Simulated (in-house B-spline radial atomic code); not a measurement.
## B97-1 excitations of No2+

Method: B97-1. Computed with a B-spline radial code for spherical atoms: linear response of the closed shell [Rn] 5f14 with the functional's adiabatic kernel; scalar-relativistic (spin-free one-electron X2C), finite nucleus, no spin-orbit coupling, no double excitations, S, P, D and F terms only; shells from n = 4 respond. Only terms of natural parity with L up to 3 were computed.

Spin-orbit coupling is strong here, so these LS terms don't match observed levels.

Command:
```bash
python run_td.py task.json out
```
Settings (radii: box in bohr, nucleus in fm):
```
Z                        102
electrons                100
configuration            [Rn] 5f14
hamiltonian              x2c
method                   b97_1
box_radius               29.48
rms_radius               5.89892
intervals                72
```

Time taken, with all properties: 16 s on 1 thread of Arm Neoverse N1, with other jobs on the host.

The lowest states, in the order of their Tamm-Dancoff energies; the method's threshold (minus the highest occupied level) is 22.525 eV. Labels give the largest channel, * marks a mixed state, and oscillator strengths are full-response dipole values. Semilocal kernels can invert the small singlet-triplet splittings of Rydberg terms. Energies in eV:

```tsv
state	full response	Tamm-Dancoff	oscillator strength
5f → 7s 3F	5.386	5.392	-
5f → 7s 1F	5.488	5.492	-
5f → 6d 3P	7.662	7.730	-
5f → 6d 3F	?	?	-
5f → 6d 1F	8.553	8.563	-
5f → 6d 1P	9.537	9.936	0.284
5f → 7p 3D	11.352	11.358	-
5f → 7p 1D	11.566	11.577	-
5f → 8s 3F	?	?	-
5f → 8s 1F	15.552	15.553	-
```

(1) Where does 5f → 6d 3F lie?

(2) Where does 5f → 8s 3F lie?

(3) How large is the singlet-triplet splitting of 5f → 7s (F terms) in Tamm-Dancoff?

(4) What polarisabilities and dispersion coefficient does the method give?

Results:

(1) At 8.110 eV in full response, 8.139 eV in Tamm-Dancoff.

(2) At 15.490 eV in full response, 15.492 eV in Tamm-Dancoff.

(3) 0.0995 eV, from the unrounded values.

(4) Dipole 8.51 bohr³, quadrupole 20.81 bohr⁵, C6 60.25 hartree·bohr⁶ for two such species.
